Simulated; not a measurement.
Species: Pu4+. Configuration: [Rn] 5f4. All-electron calculation, scalar-relativistic Kohn-Sham, LDA (Slater exchange, Perdew-Zunger correlation), spin-polarised, spherical densities, point nucleus; open shells are filled with parallel spins first (spin-orbit coupling, left out, can overturn this in heavy ions). Program: a radial shooting solver on a logarithmic mesh with Libxc functionals.

Unscreened Slater integrals over Kohn-Sham orbitals (eV). They are taken over the spin-up orbitals.

integral,value
"F0(5f,5f)",20.224
"F2(5f,5f)",10.154
"F4(5f,5f)",6.6457
"F6(5f,5f)",4.8818
"F0(5f,6p)",16.527
"F2(5f,6p)",7.5373
"G2(5f,6p)",5.0133
"G4(5f,6p)",3.7317
"F0(5f,6s)",18.696
"G3(5f,6s)",6.0500
"F0(5f,5d)",23.504
"F2(5f,5d)",11.202
"F4(5f,5d)",7.2203
"G1(5f,5d)",13.290
"G3(5f,5d)",8.2182
"G5(5f,5d)",5.8670
"F0(6p,6p)",14.784
"F2(6p,6p)",8.1356
"F0(6p,6s)",16.013
"G1(6p,6s)",10.046
"F0(6p,5d)",17.921
"F2(6p,5d)",6.1309
"G1(6p,5d)",1.8150
"G3(6p,5d)",1.7467
"F0(6s,6s)",17.797
"F0(6s,5d)",20.867
"G2(6s,5d)",3.6658
"F0(5d,5d)",29.134
"F2(5d,5d)",15.439
"F4(5d,5d)",10.527

Derived for the open shells (J is the average intra-shell exchange parameter used in DFT+U). 5f: F4/F2 = 0.654, F6/F2 = 0.481, J = (286 F2 + 195 F4 + 250 F6)/6435 = 0.8423 eV.

Time and hardware: the run behind this took 0.46 s of wall time on one thread of Arm Neoverse N1. The host was shared, so the time is rough.
